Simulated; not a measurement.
Basis sets compared for RuCp(CO)2 (C₇H₅O₂Ru). Charge 0, multiplicity 2. Geometry PBE-D4/def2-SVP. The program on 4 threads of Arm Neoverse V2 on a shared host; times are rough, and most runs start from earlier orbitals.

```xyz
15

Ru    0.610    0.178    0.626
C    -0.678    1.173   -0.964
C    -1.537    0.887    0.147
C    -1.536   -0.530    0.358
C    -0.703   -1.133   -0.659
C    -0.174   -0.082   -1.474
H    -0.474    2.166   -1.382
H    -2.072    1.628    0.755
H    -2.102   -1.069    1.127
H    -0.522   -2.206   -0.792
H     0.484   -0.208   -2.342
C     2.302    0.889    0.288
O     3.353    1.311    0.004
C     1.315   -1.081    1.809
O     1.732   -1.925    2.500
```

In the def2 sets Ru takes a core potential; there is no spin–orbit coupling.

Binding counts from free atoms (Ru quintet, C triplet, H doublet, O triplet) in the same basis, without a counterpoise term.

```json
{"level": "PBE-D4/def2-SVP", "functions": "182", "energy (Eh)": "-514.4270", "HOMO (eV)": "-4.68", "LUMO (eV)": "-3.84", "binding per atom (eV)": "5.54", "wall time": "6 s"}
{"level": "PBE0-D4/def2-SVP", "functions": "182", "energy (Eh)": "-514.3756", "HOMO (eV)": "-5.77", "LUMO (eV)": "-2.73", "binding per atom (eV)": "5.31", "wall time": "8 s"}
```

Q: Estimate the rows for PBE-D4/def2-TZVP, PBE0-D4/def2-TZVP.

A: 
| level | functions | energy (Eh) | HOMO (eV) | LUMO (eV) | binding per atom (eV) | wall time |
| --- | --- | --- | --- | --- | --- | --- |
| PBE-D4/def2-TZVP | 349 | -514.9211 | -4.77 | -3.94 | 5.47 | 13 s |
| PBE0-D4/def2-TZVP | 349 | -514.8685 | -5.80 | -2.80 | 5.25 | 36 s |
